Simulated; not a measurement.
Ionisation ladder of mendelevium, from Md LXXXIX to Md CI. Each ion is in the ground configuration listed by NIST, and IE = E(next ion) - E(this ion), with E = 0 for the bare nucleus. Method: scalar-relativistic Kohn-Sham, LDA (Slater exchange, VWN5 correlation), spin-polarised, spherical densities, finite nucleus; open shells are filled with parallel spins first (spin-orbit coupling, left out, can overturn this in heavy ions); Fermi nuclear charge, rms radius 5.89 fm (estimated from 0.836 A^(1/3) + 0.57 fm); computed with a radial shooting solver on a logarithmic mesh with Libxc functionals.

species    configuration  E (hartree)  IE, Delta-SCF (eV)  <r> HOMO (bohr)  IE, NIST (eV)    kind  error (eV)
Md LXXXIX   [Ne] 3s2 3p1  -24171.3134             13497.6            0.123          14800  theory     -1302.4
Md XC           [Ne] 3s2  -23675.2840             15287.9            0.120          15200  theory       +87.9
Md XCI          [Ne] 3s1  -23113.4645             15492.2            0.119          15400  theory       +92.2
Md XCII             [Ne]  -22544.1353               32539           0.0467          31000  theory     +1538.9
Md XCIII    [He] 2s2 2p5  -21348.3530               33023           0.0465          31500  theory     +1523.4
Md XCIV     [He] 2s2 2p4  -20134.7660               33498           0.0463          32000  theory     +1498.3
Md XCV      [He] 2s2 2p3  -18903.7267               34137           0.0460          32500  theory     +1637.1
Md XCVI     [He] 2s2 2p2  -17649.2132               34633           0.0458          39500  theory     -4867.5
Md XCVII    [He] 2s2 2p1  -16376.4914               35118           0.0456          40100  theory     -4981.9
Md XCVIII       [He] 2s2  -15085.9259               41118           0.0480          41000  theory      +117.6
Md XCIX         [He] 2s1  -13574.8811               41643           0.0478          41548  theory       +94.9
Md C                [He]  -12044.5323              162754           0.0118         162066  theory      +687.6
Md CI                1s1   -6063.4474              164995           0.0117         164764  theory      +230.8

Reference values: NIST Atomic Spectra Database (exp. = measured, semi-emp. = semi-empirical, theory = theoretical value adopted there). The ionisation energy per charge of the ion left behind rises most, in proportion, at Md C ([He]), from 420.64 to 1627.5 eV. Open shells are spherical and high-spin; term and fine-structure splittings are not resolved. Spin-orbit splitting is averaged out at the scalar-relativistic level.

Timing: 13 timed runs behind this needed 0.03 to 0.12 s of wall time each (median 0.08 s), on one thread (processor not recorded).
